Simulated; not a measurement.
P, configuration [Ne] 3s2 3p2.75 4p0.25 (fractional occupations, a model configuration). All-electron calculation, non-relativistic Kohn-Sham, BP86, spin-polarised, spherical densities, point nucleus; open shells are filled with parallel spins first. Program: a radial shooting solver on a logarithmic mesh with Libxc functionals.

Normalised radial functions P(r) = r R(r), r in bohr:

r	2p up	4p up
0.0039	0.0016	0.0000
0.005244	0.0028	0.0001
0.00705	0.0050	0.0002
0.009479	0.0089	0.0003
0.01285	0.0160	0.0005
0.01727	0.0280	0.0009
0.02322	0.0485	0.0015
0.03147	0.0839	0.0026
0.04231	0.1402	0.0044
0.05689	0.2284	0.0072
0.07648	0.3599	0.0112
0.1037	0.5490	0.0170
0.1394	0.7829	0.0240
0.1874	1.0406	0.0312
0.2519	1.2664	0.0363
0.3414	1.3802	0.0353
0.459	1.3049	0.0244
0.6171	1.0413	0.0022
0.8297	0.6733	-0.0283
1.124	0.3276	-0.0590
1.512	0.1166	-0.0746
2.033	0.0268	-0.0619
2.755	0.0032	-0.0149
3.704	0.0002	0.0538
4.979	0.0000	0.1281
6.695	0.0000	0.2008
9.073	0.0000	0.2880
12.2	0.0000	0.3100
16.4	0.0000	0.2260
22.05	0.0000	0.0977
29.88	0.0000	0.0214
40.18	0.0000	0.0028

2p up: eigenvalue -126.27 eV, 0 radial nodes, <r> = 0.486 bohr, 90 % of the charge inside 0.813 bohr. 4p up: eigenvalue -0.586 eV, 2 radial nodes at r = 0.632, 2.96 bohr, <r> = 12.5 bohr, 90 % of the charge inside 18.2 bohr.

Empty levels of this run are not shown, since the potential may be unsettled where no density lies.

Timing: the run behind this took 0.35 s on one thread (processor not recorded).
